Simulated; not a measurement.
A set of 12 reactions (ligand exchange), with CCSD(T)/CBS values in kJ/mol:

```json
{"reaction": "`[CH3][Sc]([NH2])[OH]` + H–F → `[NH2][Sc]([OH])[F]` + CH₄", "ΔE": "-248.4"}
{"reaction": "`BN(CC)[Si](C)(C)C` + `CCO` → `CCO[Si](C)(C)C` + `BNCC`", "ΔE": "-57.6"}
{"reaction": "`CB[BH][GaH2]` + H–F → `CBBF` + `[GaH3]`", "ΔE": "-105.3"}
{"reaction": "`O[Si@H](Cl)[Si@H](F)Cl` + CH₃OH → `CO[Si@H](Cl)[Si@H](O)Cl` + H–F", "ΔE": "25.1"}
{"reaction": "`CBC[SiH2]F` + `C[SiH2]O` → `C[SiH2]O[SiH2]F` + `CBC`", "ΔE": "-112.5"}
{"reaction": "`CN([SiH3])[SiH2]O` + `[OH][Sc]([Cl])[O][SiH3]` → `[SiH3][O][Sc]([Cl])[O][SiH3]` + `CN[SiH2]O`", "ΔE": "-58.4"}
{"reaction": "`C/C=[CH]/[GeH3]` + `NB(O)F` → `OB(F)[NH][GeH3]` + `C=CC`", "ΔE": "-24.2"}
{"reaction": "`C/C=[CH]/[GeH3]` + `[SiH3][SiH2]S` → `[SiH3][SiH2][S][GeH3]` + `C=CC`", "ΔE": "-62.3"}
{"reaction": "`NB(S)[SiH2]Br` + `[NH2][GaH2]` → `[GaH2][NH][SiH2]Br` + `NBS`", "ΔE": "-76.7"}
{"reaction": "`CBC[SiH2]F` + `[SiH3]N[SiH3]` → `F[SiH2]N([SiH3])[SiH3]` + `CBC`", "ΔE": "-59.8"}
{"reaction": "`C[Se][Sn]([Cl])([Cl])[Se]C` + `C[SeH]` → `C[Se][Se]C` + `C[Se][SnH]([Cl])[Cl]`", "ΔE": "67.9"}
{"reaction": "`O=C(O)[Se][GaH2]` + `[NH2][Ga]([F])[F]` → `[F][Ga]([F])[NH][GaH2]` + `O=C(O)[SeH]`", "ΔE": "51.5"}
```

Computed with an electronic-structure code on PBE0-D4/def2-TZVP structures; ΔE is electronic, products minus reactants. CCSD(T)/CBS is the MP2 limit (def2-TZVPP, def2-QZVPP) plus CCSD(T) − MP2 in def2-TZVPP, frozen cores. This one scheme is used for every species. Double bonds are as drawn, so ΔE can hold a change between cis and trans. Functionals use def2-TZVPP. B3LYP here is the variant with VWN-RPA as its local correlation; programs differ in this. Elements past krypton have def2 core potentials. For Br, Ga, Ge, Sc, Se, Sn outer-core shells are correlated without core-valence functions, which leaves a few kJ/mol of doubt a bond. Scalar relativity is left out up to krypton. One conformer a species, not always the lowest. Close contacts that the SMILES don't draw, and that count in the energies: Ga···O 2.18 Å in `O=C(O)[Se][GaH2]`.

Question: Give the mean, mean absolute and largest difference (level minus CCSD(T)/CBS, kJ/mol) for: r2SCAN-D4, PBE0-D4, B3LYP-D4, ωB97X-V, B2PLYP, PBE, PBE0, B3LYP, SCS-MP2/def2-TZVPP, CCSD(T)/def2-TZVPP, HF/def2-QZVPP, HF/CBS(def2), MP2/CBS(def2), CCSD/CBS(def2). (Estimate.)

Answer: Computed: 
```
             level   mean  mean absolute  largest
         r2SCAN-D4   -1.5            5.0    -21.4
           PBE0-D4    1.7            5.3     10.1
          B3LYP-D4   -3.9            4.8    -19.5
           ωB97X-V   -3.2            5.3    -18.5
            B2PLYP   -5.5            7.1    -21.2
               PBE    1.9            8.9    -16.9
              PBE0    0.4            6.2    -12.4
             B3LYP   -6.1            9.5    -23.5
SCS-MP2/def2-TZVPP   -4.7            5.2    -16.7
CCSD(T)/def2-TZVPP   -1.7            2.5     -7.3
     HF/def2-QZVPP  -15.0           17.4    -45.2
      HF/CBS(def2)  -15.1           17.5    -45.4
     MP2/CBS(def2)    0.0            2.4      5.9
    CCSD/CBS(def2)   -1.5            2.0     -4.1
```

The largest T1 diagnostic in the set is 0.016, for `[NH2][Sc]([OH])[F]` (customary mark 0.02).

CCSD(T)/CBS is a level of theory with its own doubt, and the functionals carry their triple-zeta basis error, so these figures describe this set and don't rank the functionals.

Wall-clock times of runs on species here (2 to 24 atoms): PBE0-D4/def2-TZVPP single point (42 runs), 0.15 to 26 s each on 2 to 4 threads, plus one NVIDIA H100 GPU for 6 of the runs; B3LYP-D4/def2-TZVPP single point (42 runs), 0.25 to 39 s each on 2 to 4 threads, plus one NVIDIA H100 GPU for 6 of the runs; wB97X-V/def2-TZVPP single point (42 runs), 0.4 to 27 s each on 2 to 4 threads, plus one NVIDIA H100 GPU for 6 of the runs; MP2/def2-QZVPP single point (34 runs), 7 to 42 s each on 2 to 4 threads, plus one NVIDIA H100 GPU for 7 of the runs; PBE0-D4/def2-TZVP relaxation (42 runs), 0.76 s to 4 min each on 2 to 4 threads, plus one NVIDIA H100 GPU for 7 of the runs; PBE0-D4/def2-TZVP vibrational analysis (36 runs), 1.2 s to 4.7 min each on 2 to 4 threads, plus one NVIDIA H100 GPU for 3 of the runs. They ran on various AMD EPYC, Arm Neoverse and Intel Xeon processors (where recorded). Some hosts and some GPUs were shared, so the times are rough. The program was a development build.
